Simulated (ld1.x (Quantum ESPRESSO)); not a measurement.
## How hard is this californium TM potential?

californium (Cf), norm-conserving Troullier–Martins (Kleinman–Bylander form), made with ld1.x (Quantum ESPRESSO) 7.5 (PBEsol, scalar-relativistic). Core [Xe] 4f14 5d10, reference 5f10 6s2 6p6 6d0 7s1 7p0 (charge +1). Waves: 6s (bound): rc 2.30 bohr; 6p (bound): rc 2.65 bohr; 6d (bound, empty): rc 4.15 bohr; 5f (bound): rc 0.90 bohr. Local part: all-electron potential smoothed inside 0.80 bohr (lloc = -1). Core correction: Bessel-smoothed model core inside 0.80 bohr.

Occupied shells without a wave of their own: 7s. They enter only through the test configuration that unscreens the potential, and ld1.x also counts them in the model core charge.

The pseudo-atom Hamiltonian at the reference potential is diagonalised in spherical Bessel functions j_l(qr) that vanish at 20 bohr, with q² up to the cutoff. All-electron valence levels (Ry): 6s -4.6351, 7s -0.6868, 6p -2.2687, 7p -0.3710, 6d -0.4747, 5f -0.7882.

Q: How do the lowest levels (Ry) of each channel move with the cutoff, and are there ghosts?

A:

| cutoff (Ry) | s #1 | s #2 | s #3 | s #4 | p #1 | p #2 | p #3 | d #1 | d #2 | d #3 | f #1 | f #2 | Σ f·Δε (mRy) |
| --- | --- | --- | --- | --- | --- | --- | --- | --- | --- | --- | --- | --- | --- |
| 8 | -4.6393 | -0.8946 | -0.2659 | -0.0916 | -2.2266 | -0.3664 | -0.1215 | -0.4689 | -0.1317 | -0.0164 | -0.0718 | 0.0212 | 7632.4 |
| 25 | -15.0937 | -4.6333 | -0.7026 | -0.2116 | -2.2687 | -1.0390 | -0.3402 | -0.4747 | -0.1328 | -0.0174 | -0.0732 | 0.0170 | 7168.6 |
| 50 | -39.5390 | -4.6351 | -0.7589 | -0.2289 | -16.8387 | -2.2687 | -0.3743 | -3.6204 | -0.4747 | -0.1327 | -0.0925 | -0.0347 | 7028.4 |
| 100 | -54.6246 | -4.6351 | -2.0536 | -0.5773 | -32.5569 | -2.2687 | -0.3775 | -13.8694 | -0.4747 | -0.1328 | -0.6328 | -0.0692 | 1654.5 |
| 180 | -58.5627 | -5.8212 | -4.6351 | -0.6760 | -37.0592 | -2.2687 | -0.3805 | -17.6894 | -0.4747 | -0.1328 | -0.7773 | -0.0696 | 110.8 |
| 400 | -58.8529 | -6.5374 | -4.6351 | -0.6828 | -37.5130 | -2.2687 | -0.3815 | -18.0689 | -0.4747 | -0.1328 | -0.7877 | -0.0697 | 0.0 |

Result: ghost states, extra bound levels that the all-electron valence spectrum of the same l lacks: s at -800.7 eV, p at -510.4 eV, d at -245.8 eV, s at -88.9 eV (a true bound ghost makes a file unfit for plane-wave use); 10 mRy is reached at 260 Ry and 1 mRy at 300 Ry.

Note: ghost states, extra bound levels that the all-electron valence spectrum of the same l lacks: s at -800.7 eV, p at -510.4 eV, d at -245.8 eV, s at -88.9 eV. A true bound ghost makes a file unfit for plane-wave use. ld1.x takes every shell without a wave as core, so the model core holds the 7s electrons as well and exchange and correlation see them twice. This cancels in the reference configuration, but the file is broken for other ones, and its errors say nothing about a proper core correction. 2 of 7 tests not solved or not reliable.

Cost: the calculation behind this took 3.7 s (wall time) on one thread (processor not recorded).
